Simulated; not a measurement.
Input (B3LYP-D3(BJ)/def2-TZVP):

Input:
```yaml
crystal:
  periodic: [false, false, false]
  atoms:
    - {symbol: Bi, position_ang: [-0.00000000, -0.00000000, -0.41843494]}
    - {symbol: Cl, position_ang: [0.00000000, 0.00000000, 2.04294704]}
basis:
  gaussian:
    orbitals: def2-TZVP
hamiltonian:
  xc: b3lyp
  dispersion: d3bj
magnetization: {spin_polarized: true, initial_magnetization: 2}
phonons: {temperatures: {t_min: 298.15, t_max: 298.15, t_step: 100}}
```

Output:

```
Functional definition: B3LYP
integrals: 0.02 GiB planned
668 factors; their error is unknown
mean field: 0.32 GiB planned
mean field evaluation 1: about -18365.8567 eV, gradient 1.1e1 eV
mean field evaluation 2: about -18363.0992 eV, gradient 2.5e1 eV
mean field evaluation 4: about -18366.6446 eV, gradient 7.0e-1 eV
mean field evaluation 8: about -18366.7353 eV, gradient 1.6e-1 eV
mean field evaluation 16: about -18366.7354 eV, gradient 1.5e-5 eV
mean field -18366.73540159 eV, -674.9650765881 hartree, gradient 1.5e-5 eV, S^2 2.002859; 0 other end points of the search recorded, 0 dependent functions left out
the calculation of the forces begins
reference -18366.73559256 eV, -674.9650836062 hartree; 21, 19 occupied and 66, 68 virtual orbitals, 668 factors
these checks for a lower state are left out or cut short: stability, starts, cluster_reference, orbital_swaps, neighbouring_geometries, increment
integrals: 0.02 GiB planned
668 factors; their error is unknown
mean field: 0.32 GiB planned
mean field -18366.73540160 eV, -674.9650765883 hartree, gradient 1.4e-6 eV, S^2 2.002859; 0 other end points of the search recorded, 0 dependent functions left out
the calculation of the forces begins
reference -18366.73559257 eV, -674.9650836064 hartree; 21, 19 occupied and 66, 68 virtual orbitals, 668 factors
these checks for a lower state are left out or cut short: stability, starts, cluster_reference, orbital_swaps, neighbouring_geometries, increment
integrals: 0.02 GiB planned
668 factors; their error is unknown
mean field: 0.32 GiB planned
mean field -18366.73540160 eV, -674.9650765883 hartree, gradient 1.4e-6 eV, S^2 2.002859; 0 other end points of the search recorded, 0 dependent functions left out
the calculation of the forces begins
reference -18366.73559257 eV, -674.9650836064 hartree; 21, 19 occupied and 66, 68 virtual orbitals, 668 factors
these checks for a lower state are left out or cut short: stability, starts, cluster_reference, orbital_swaps, neighbouring_geometries, increment
integrals: 0.02 GiB planned
668 factors; their error is unknown
mean field: 0.32 GiB planned
mean field evaluation 32: about -18366.6473 eV, gradient 1.4e-1 eV
mean field -18366.73540160 eV, -674.9650765883 hartree, gradient 1.4e-6 eV, S^2 2.002859; 0 other end points of the search recorded, 0 dependent functions left out
the calculation of the forces begins
reference -18366.73559257 eV, -674.9650836064 hartree; 21, 19 occupied and 66, 68 virtual orbitals, 668 factors
these checks for a lower state are left out or cut short: stability, starts, cluster_reference, orbital_swaps, neighbouring_geometries, increment
integrals: 0.02 GiB planned
668 factors; their error is unknown
mean field: 0.32 GiB planned
mean field -18366.73540160 eV, -674.9650765883 hartree, gradient 1.4e-6 eV, S^2 2.002859; 0 other end points of the search recorded, 0 dependent functions left out
the calculation of the forces begins
reference -18366.73559257 eV, -674.9650836064 hartree; 21, 19 occupied and 66, 68 virtual orbitals, 668 factors
these checks for a lower state are left out or cut short: stability, starts, cluster_reference, orbital_swaps, neighbouring_geometries, increment
integrals: 0.02 GiB planned
668 factors; their error is unknown
mean field: 0.32 GiB planned
mean field -18366.73535207 eV, -674.9650747682 hartree, gradient 8.7e-7 eV, S^2 2.002853; 0 other end points of the search recorded, 0 dependent functions left out
the calculation of the forces begins
reference -18366.73554306 eV, -674.9650817868 hartree; 21, 19 occupied and 66, 68 virtual orbitals, 668 factors
these checks for a lower state are left out or cut short: stability, starts, cluster_reference, orbital_swaps, neighbouring_geometries, increment
integrals: 0.02 GiB planned
668 factors; their error is unknown
mean field: 0.32 GiB planned
mean field -18366.73537843 eV, -674.9650757371 hartree, gradient 8.9e-7 eV, S^2 2.002865; 0 other end points of the search recorded, 0 dependent functions left out
the calculation of the forces begins
reference -18366.73556939 eV, -674.9650827546 hartree; 21, 19 occupied and 66, 68 virtual orbitals, 668 factors
these checks for a lower state are left out or cut short: stability, starts, cluster_reference, orbital_swaps, neighbouring_geometries, increment
integrals: 0.02 GiB planned
668 factors; their error is unknown
mean field: 0.32 GiB planned
mean field evaluation 64: about -18366.7354 eV, gradient 1.5e-5 eV
mean field -18366.73540160 eV, -674.9650765883 hartree, gradient 1.4e-6 eV, S^2 2.002859; 0 other end points of the search recorded, 0 dependent functions left out
the calculation of the forces begins
reference -18366.73559257 eV, -674.9650836064 hartree; 21, 19 occupied and 66, 68 virtual orbitals, 668 factors
these checks for a lower state are left out or cut short: stability, starts, cluster_reference, orbital_swaps, neighbouring_geometries, increment
integrals: 0.02 GiB planned
668 factors; their error is unknown
mean field: 0.32 GiB planned
mean field -18366.73540160 eV, -674.9650765883 hartree, gradient 1.4e-6 eV, S^2 2.002859; 0 other end points of the search recorded, 0 dependent functions left out
the calculation of the forces begins
reference -18366.73559257 eV, -674.9650836064 hartree; 21, 19 occupied and 66, 68 virtual orbitals, 668 factors
these checks for a lower state are left out or cut short: stability, starts, cluster_reference, orbital_swaps, neighbouring_geometries, increment
integrals: 0.02 GiB planned
668 factors; their error is unknown
mean field: 0.32 GiB planned
mean field -18366.73540160 eV, -674.9650765883 hartree, gradient 1.4e-6 eV, S^2 2.002859; 0 other end points of the search recorded, 0 dependent functions left out
the calculation of the forces begins
reference -18366.73559257 eV, -674.9650836064 hartree; 21, 19 occupied and 66, 68 virtual orbitals, 668 factors
these checks for a lower state are left out or cut short: stability, starts, cluster_reference, orbital_swaps, neighbouring_geometries, increment
integrals: 0.02 GiB planned
668 factors; their error is unknown
mean field: 0.32 GiB planned
mean field -18366.73540160 eV, -674.9650765883 hartree, gradient 1.4e-6 eV, S^2 2.002859; 0 other end points of the search recorded, 0 dependent functions left out
the calculation of the forces begins
reference -18366.73559257 eV, -674.9650836064 hartree; 21, 19 occupied and 66, 68 virtual orbitals, 668 factors
these checks for a lower state are left out or cut short: stability, starts, cluster_reference, orbital_swaps, neighbouring_geometries, increment
integrals: 0.02 GiB planned
668 factors; their error is unknown
mean field: 0.32 GiB planned
mean field evaluation 96: about -18366.7354 eV, gradient 8.9e-7 eV
mean field -18366.73537843 eV, -674.9650757371 hartree, gradient 8.9e-7 eV, S^2 2.002865; 0 other end points of the search recorded, 0 dependent functions left out
the calculation of the forces begins
reference -18366.73556939 eV, -674.9650827546 hartree; 21, 19 occupied and 66, 68 virtual orbitals, 668 factors
these checks for a lower state are left out or cut short: stability, starts, cluster_reference, orbital_swaps, neighbouring_geometries, increment
integrals: 0.02 GiB planned
668 factors; their error is unknown
mean field: 0.32 GiB planned
mean field -18366.73535207 eV, -674.9650747682 hartree, gradient 8.7e-7 eV, S^2 2.002853; 0 other end points of the search recorded, 0 dependent functions left out
the calculation of the forces begins
reference -18366.73554306 eV, -674.9650817868 hartree; 21, 19 occupied and 66, 68 virtual orbitals, 668 factors
Total energy: -18366.82118476 eV, -674.9682290614 hartree
Atom 0 at    -0.000000    -0.000000    -0.418435 Å, force     0.000000     0.000000    -0.000017 eV/Å
Atom 1 at     0.000000     0.000000     2.042947 Å, force    -0.000000    -0.000000     0.000017 eV/Å
Dipole moment:     0.000000     0.000000    -0.634265 e Å
Vibrations: 323.18 cm⁻¹, zero-point energy 0.020035 eV
```
